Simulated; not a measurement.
Species: Cf62+. Configuration: [Kr].

Method: Dirac Kohn-Sham, PBE, spin-unpolarised, spherical densities, point nucleus; computed with a radial shooting solver on a logarithmic mesh with Libxc functionals.

Energy parts (Ry):
total: -59798.7525
kinetic: 78087.4500
electron-nucleus: -147251.0302
Hartree: 10139.1460
exchange-correlation: -774.3183

Orbitals (lengths in bohr, moments of r in powers of bohr; r(90%) holds 90 % of the orbital's charge):
orbital,occ.,eigenvalue (Ry),r(90%)
1s1/2,2,-10230.95,0.0231
2s1/2,2,-2179.278,0.0812
2p1/2,2,-2114.485,0.0699
2p3/2,4,-1726.166,0.0846
3s1/2,2,-753.1722,0.194
3p1/2,2,-724.9293,0.186
3p3/2,4,-630.7691,0.212
3d3/2,4,-589.2747,0.188
3d5/2,6,-570.6748,0.195
4s1/2,2,-360.4600,0.374
4p1/2,2,-347.8719,0.371
4p3/2,4,-315.7183,0.407

The highest occupied level is 4p3/2 at -4295.6 eV. Summed over all electrons, <r^2> = 1.052 bohr^2, which gives a Langevin (diamagnetic) susceptibility term of -0.833 x 10^-6 cm^3/mol. The density falls to 0.001 e/bohr^3 at r = 0.74 bohr.

The run behind this took 0.12 s (wall time) on one thread (processor not recorded).
